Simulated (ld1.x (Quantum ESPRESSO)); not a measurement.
## Building the PAW potential for phosphorus (PBE, non-relativistic).

```json
{
 "Element": "P",
 "Generator": "ld1.x (Quantum ESPRESSO) 7.5",
 "Type": "PAW",
 "Functional": "PBE",
 "Relativity": "non-relativistic",
 "Frozen core": "[Ne]",
 "Valence charge": "5",
 "Reference configuration": "3s2 3p3",
 "Partial waves": "3s (bound): rcut 1.50, rcutus 1.80 bohr; 3s channel at -0.7 Ry: rcut 1.50, rcutus 1.80 bohr; 3p (bound): rcut 1.30, rcutus 1.60 bohr; 3p channel at 1.55 Ry: rcut 1.30, rcutus 1.60 bohr; 3d channel at 0.1 Ry: rcut 1.20, rcutus 1.50 bohr",
 "Local potential": "all-electron potential smoothed inside 1.45 bohr (lloc = -1)",
 "Core correction": "a·sin(br)/r model core, default radius (ld1.x builds one for every PAW set, though the input has nlcc=.false.)",
 "Augmentation charge": "BESSEL, radius 1.00 bohr"
}
```

All-electron outer shells of the reference configuration (PBE, non-relativistic, ld1.x):

```json
{"shell": "2p", "level (eV)": "-124.51", "outermost node (bohr)": "–", "outermost maximum (bohr)": "0.36"}
{"shell": "3s", "level (eV)": "-13.90", "outermost node (bohr)": "0.66", "outermost maximum (bohr)": "1.58"}
{"shell": "3p", "level (eV)": "-5.52", "outermost node (bohr)": "0.64", "outermost maximum (bohr)": "1.83"}
```

(1) Does the generator finish with these settings?

## Answers

(1) No. ld1.x (Quantum ESPRESSO) 7.5 stopped with "new_paw_hamiltonian: negative rho": the spherical valence density built from the smooth waves and the augmentation charge turned negative at some radius.

Cost: the calculation behind this lasted 0.74 s of wall time on one thread (processor not recorded).
